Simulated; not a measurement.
These are frozen-core CCSDT(Q)/cc-pVDZ // B3LYP-D3(BJ)/def2-TZVP run with values and carry that method's errors.

Input:
```yaml
crystal:
  periodic: [false, false, false]
  atoms:
    - { symbol: C, position_ang: [-0.166039, 0.000422, -0.056181] }
    - { symbol: Si, position_ang: [1.705186, -0.015013, -0.049725] }
    - { symbol: H, position_ang: [-0.766703, 0.910198, -0.073769] }
    - { symbol: H, position_ang: [-0.781735, -0.899322, -0.042785] }
basis:
  gaussian: { orbitals: cc-pVDZ }
correlation:
  method: ccsdt_q
magnetization:
  spin_polarized: true
  initial_magnetization: 2
```

Output:

```
WARN dft: RAYON_NUM_THREADS=2 ignored (pool sized by the plan → 2); use --threads N
Functional definition: HF
785 factors; integrals over basis functions are off by at most 2.5e-7 eV
mean field evaluation 1: about -8920.5192 eV, gradient 1.0e1 eV
mean field evaluation 2: about -8920.5498 eV, gradient 1.0e1 eV
mean field evaluation 4: about -8921.4470 eV, gradient 1.5e0 eV
mean field evaluation 8: about -8921.4769 eV, gradient 1.6e-1 eV
mean field evaluation 16: about -8920.5191 eV, gradient 1.0e1 eV
mean field evaluation 32: about -8920.7372 eV, gradient 2.7e-6 eV
mean field evaluation 64: about -8921.3932 eV, gradient 1.2e0 eV
mean field evaluation 96: about -8916.6399 eV, gradient 1.0e1 eV
mean field evaluation 128: about -8918.5104 eV, gradient 1.0e1 eV
mean field evaluation 160: about -8918.2284 eV, gradient 1.9e-2 eV
mean field evaluation 192: about -8919.6535 eV, gradient 7.4e-1 eV
mean field evaluation 224: about -8918.2268 eV, gradient 1.4e-1 eV
mean field evaluation 256: about -8918.2984 eV, gradient 2.5e-2 eV
mean field evaluation 288: about -8919.6675 eV, gradient 2.0e-1 eV
mean field evaluation 320: about -8918.0174 eV, gradient 3.3e0 eV
mean field -8921.47785792 eV, -327.8582640837 hartree, gradient 1.3e-6 eV, S^2 2.029499; 13 other end points of the search recorded, 0 dependent functions left out
determinant -8921.47785792 eV, -327.8582640837 hartree, with singles and doubles -8927.22853058 eV, -328.0695974059 hartree
determinant -8920.73718225 eV, -327.8310447550 hartree, with singles and doubles -8926.39336180 eV, -328.0389055195 hartree
determinant -8920.44934059 eV, -327.8204667689 hartree, with singles and doubles -8926.05795051 eV, -328.0265793817 hartree
determinant -8919.67392901 eV, -327.7919709188 hartree, with singles and doubles -8925.97595710 eV, -328.0235661795 hartree
determinant -8919.60718033 eV, -327.7895179503 hartree, with singles and doubles -8926.06226985 eV, -328.0267381146 hartree
determinant -8918.29841576 eV, -327.7414217395 hartree, with singles and doubles -8923.91181269 eV, -327.9477102717 hartree
determinant -8918.22837763 eV, -327.7388478857 hartree, with singles and doubles -8924.16279066 eV, -327.9569335419 hartree
6 core orbitals not correlated
reference -8921.47785792 eV, -327.8582640837 hartree; 6, 4 occupied and 30, 32 virtual orbitals, 785 factors
second order -4.77747159 eV of doubles, -0.00000000 eV of singles
cycle   1  -5.44390582 eV  change   -6.7e-1 eV  update   7.8e-2
cycle   2  -5.87067530 eV  change   -4.3e-1 eV  update   3.6e-2
cycle   3  -5.94037528 eV  change   -7.0e-2 eV  update   1.6e-2
cycle   4  -5.93119191 eV  change    9.2e-3 eV  update   6.7e-3
cycle   5  -5.93428843 eV  change   -3.1e-3 eV  update   2.9e-3
cycle   6  -5.93529351 eV  change   -1.0e-3 eV  update   1.4e-3
cycle   7  -5.93491197 eV  change    3.8e-4 eV  update   5.8e-4
cycle   8  -5.93527451 eV  change   -3.6e-4 eV  update   3.1e-4
cycle   9  -5.93534886 eV  change   -7.4e-5 eV  update   1.2e-4
cycle  10  -5.93521515 eV  change    1.3e-4 eV  update   5.9e-5
cycle  11  -5.93524295 eV  change   -2.8e-5 eV  update   2.7e-5
cycle  12  -5.93525642 eV  change   -1.3e-5 eV  update   1.2e-5
cycle  13  -5.93527643 eV  change   -2.0e-5 eV  update   5.5e-6
cycle  14  -5.93528003 eV  change   -3.6e-6 eV  update   2.2e-6
cycle  15  -5.93527851 eV  change    1.5e-6 eV  update   9.4e-7
cycle  16  -5.93527787 eV  change    6.5e-7 eV  update   3.8e-7
perturbative correction -0.00956330 eV, -0.0003514448 hartree
Total energy: -8927.42269909 eV, -328.0767329671 hartree
```
